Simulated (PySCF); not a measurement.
Species: Hf(C5H4Et)Cl3, C7H9Cl3Hf (singlet state).
Bonds: Hf1–C2, Hf1–C5, Hf1–C6, Hf1–C7, Hf1–C8, Hf1–Cl18, Hf1–Cl19, Hf1–Cl20, C2–C3, C2–C5, C2–C8, C3–C4, C5–C6, C6–C7, C7–C8. Hydrogens: H9, H10 on C3; H11, H12, H13 on C4; H14 on C5; H15 on C6; H16 on C7; H17 on C8.

Computed by this run: PBE0-D3(BJ)/def2-SVP geometry optimisation, gas phase, def2 core potentials past Kr in PySCF; density fitting, grid level 1; the optimiser is geomeTRIC in internal coordinates, started from a GFN2-xTB structure with every atom displaced at random (about 0.03 Å).

Step 3: E = -46250.7112 eV
```
atom  x, y, z in Å  |  force x, y, z in eV/Å
Hf1    -0.2559   -1.0352   -1.8704    0.011   0.237   0.051
C2      0.0422    0.2068    0.2863   -0.178  -0.022  -0.111
C3      0.6169    1.5931    0.2862   -0.300  -0.006  -0.216
C4      0.7714    2.1449    1.6967    0.418   0.080   0.075
C5      0.7750   -1.0025    0.3795    0.082  -0.170   0.233
C6     -0.1385   -2.0891    0.3827   -0.031   0.032  -0.076
C7     -1.4499   -1.5571    0.2761    0.173  -0.151   0.049
C8     -1.3377   -0.1515    0.2143    0.133   0.252   0.042
H9      1.5855    1.5823   -0.2363    0.061   0.002   0.042
H10    -0.0428    2.2436   -0.3169    0.073  -0.023   0.111
H11     1.4741    1.5298    2.2854   -0.164  -0.041  -0.017
H12    -0.1901    2.1734    2.2256   -0.051   0.020   0.045
H13     1.2015    3.1605    1.6821   -0.165  -0.016  -0.052
H14     1.8600   -1.0761    0.4704   -0.061  -0.015  -0.078
H15     0.1191   -3.1453    0.4509    0.007  -0.031  -0.036
H16    -2.3762   -2.1317    0.2538    0.030   0.008  -0.069
H17    -2.1684    0.5494    0.1344    0.021   0.015  -0.061
Cl18    1.9472   -0.8702   -2.7154    0.016  -0.115   0.094
Cl19   -1.3161    0.7908   -2.9043   -0.036   0.101  -0.058
Cl20   -1.2548   -2.9017   -2.8817   -0.040  -0.156   0.033
```

Step 4: E = -46250.7321 eV
```
atom  x, y, z in Å  |  force x, y, z in eV/Å
Hf1    -0.2620   -1.0311   -1.8679   -0.075   0.267   0.139
C2      0.0454    0.2059    0.2904   -0.116  -0.083  -0.071
C3      0.6094    1.5964    0.2871   -0.134  -0.029  -0.144
C4      0.7766    2.1519    1.6951    0.236   0.038   0.126
C5      0.7742   -1.0094    0.3863    0.134  -0.047   0.070
C6     -0.1367   -2.0956    0.3729   -0.045   0.102  -0.046
C7     -1.4441   -1.5552    0.2729   -0.001  -0.159  -0.038
C8     -1.3340   -0.1475    0.2180    0.125   0.097   0.007
H9      1.5741    1.5973   -0.2443    0.039  -0.007   0.037
H10    -0.0606    2.2438   -0.3034    0.030  -0.005   0.053
H11     1.4840    1.5445    2.2830   -0.095  -0.064  -0.018
H12    -0.1816    2.1711    2.2343   -0.008   0.024   0.009
H13     1.1904    3.1723    1.6775   -0.115   0.021  -0.065
H14     1.8585   -1.0933    0.4490    0.011   0.024  -0.007
H15     0.1194   -3.1552    0.4121   -0.009   0.033   0.008
H16    -2.3656   -2.1343    0.2245   -0.023   0.023  -0.022
H17    -2.1587    0.5587    0.1196    0.011  -0.022  -0.007
Cl18    1.9531   -0.9032   -2.6700    0.062  -0.104   0.016
Cl19   -1.3178    0.8141   -2.8907    0.014   0.002  -0.032
Cl20   -1.2616   -2.9172   -2.8473   -0.040  -0.111  -0.016
```

Step 5: E = -46250.7423 eV
```
atom  x, y, z in Å  |  force x, y, z in eV/Å
Hf1    -0.2688   -1.0249   -1.8641   -0.094   0.137   0.084
C2      0.0495    0.2063    0.2900   -0.003  -0.026  -0.025
C3      0.6031    1.5994    0.2878    0.027  -0.003   0.003
C4      0.7803    2.1522    1.6986    0.006  -0.016   0.057
C5      0.7827   -1.0082    0.3878   -0.038   0.016  -0.046
C6     -0.1329   -2.0892    0.3639    0.032  -0.049   0.009
C7     -1.4409   -1.5534    0.2666    0.006  -0.014  -0.043
C8     -1.3277   -0.1436    0.2200    0.013  -0.022  -0.027
H9      1.5679    1.6128   -0.2446    0.002  -0.018   0.010
H10    -0.0743    2.2489   -0.2868   -0.012   0.016  -0.023
H11     1.4851    1.5416    2.2825    0.010  -0.022  -0.004
H12    -0.1758    2.1628    2.2435   -0.007   0.012  -0.009
H13     1.1695    3.1803    1.6739   -0.003   0.025  -0.021
H14     1.8671   -1.0953    0.4295    0.024   0.028   0.039
H15     0.1224   -3.1490    0.3850    0.001   0.009   0.031
H16    -2.3608   -2.1331    0.1995   -0.016   0.022   0.015
H17    -2.1484    0.5650    0.1124   -0.008  -0.011   0.021
Cl18    1.9548   -0.9540   -2.6432    0.055  -0.055  -0.038
Cl19   -1.3156    0.8272   -2.8874    0.011  -0.018  -0.013
Cl20   -1.2749   -2.9317   -2.8156   -0.005  -0.013  -0.019
```

Problem. Estimate the geometry and energy of step 6. (The exact step hangs on the optimiser's Hessian estimate; all steps are aligned on step 5, rigid shifts and turns removed.)

Solution. E = -46250.7443 eV, largest force 0.099 eV/Å
```
atom  x, y, z in Å  |  force x, y, z in eV/Å
Hf1    -0.2706   -1.0222   -1.8643   -0.058   0.080  -0.004
C2      0.0493    0.2074    0.2875    0.026   0.009  -0.007
C3      0.6042    1.5997    0.2885    0.040   0.006   0.037
C4      0.7784    2.1510    1.7021   -0.060  -0.021   0.002
C5      0.7844   -1.0054    0.3854   -0.021   0.004  -0.032
C6     -0.1292   -2.0884    0.3634    0.024  -0.026   0.017
C7     -1.4376   -1.5535    0.2658   -0.014   0.001  -0.022
C8     -1.3267   -0.1431    0.2188   -0.008  -0.054  -0.010
H9      1.5723    1.6097   -0.2380   -0.001  -0.008   0.001
H10    -0.0685    2.2526   -0.2880   -0.007   0.007  -0.023
H11     1.4768    1.5348    2.2877    0.022   0.002  -0.001
H12    -0.1814    2.1657    2.2418    0.014   0.003  -0.016
H13     1.1668    3.1795    1.6755    0.022   0.007   0.001
H14     1.8694   -1.0877    0.4316    0.011   0.016   0.024
H15     0.1276   -3.1477    0.3893    0.000   0.008   0.018
H16    -2.3591   -2.1310    0.2031   -0.008   0.005   0.008
H17    -2.1493    0.5639    0.1160   -0.007  -0.009   0.009
Cl18    1.9517   -0.9684   -2.6575    0.007  -0.034  -0.001
Cl19   -1.3167    0.8272   -2.8926    0.007  -0.015   0.001
Cl20   -1.2797   -2.9297   -2.8167    0.010   0.017   0.000
```

The energy changes by -0.0020 eV. The first-order estimate −F·Δx gives -0.0032 eV and the mean of the old and new forces, exact on a quadratic surface, -0.0022 eV. The step makes an angle of 68° with the force vector and moves no atom by more than 0.021 Å.

The cost below is that of the whole optimisation. Time: 11 min; peak memory 1.4 GiB. Hardware: one thread, AMD EPYC (x86_64), on a shared host.
